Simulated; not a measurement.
Question: Isoelectronic series with 83 electrons, each ion in its NIST ground configuration. All-electron calculation, scalar-relativistic Kohn-Sham, PBEsol, spin-polarised, spherical densities, point nucleus; open shells are filled with parallel spins first (spin-orbit coupling, left out, can overturn this in heavy ions). Program: a radial shooting solver on a logarithmic mesh with Libxc functionals. Total energies (hartree) and mean radii <r> (bohr):

ion    configuration  E (hartree)  6s down  6s up  5d down   5d up
Bi          [Hg] 6p3  -21525.1206    2.151  2.185    1.229   1.241
Rn3+        [Hg] 6p3  -23548.3381    1.762  1.779    1.065   1.073
Ac6+        [Hg] 6p3  -25689.8121    1.516  1.528   0.9488  0.9544
U9+         [Hg] 6p3  -27953.9402    1.341  1.350   0.8596  0.8637
Am12+   [Hg] 5f1 6p2  -30346.0591    1.216  1.219   0.7916  0.7944
Cf15+       [Hg] 5f3  -32873.9600    1.120  1.117   0.7386  0.7397

Estimate the row of Md18+ ([Hg] 5f3).

Answer: E (hartree) -35543.9339; 6s down 1.027; 6s up 1.025; 5d down 0.6876; 5d up 0.6884.

Run times: 7 timed runs behind this took 0.34 to 0.43 s of wall time each (median 0.37 s), on one thread (processor not recorded).
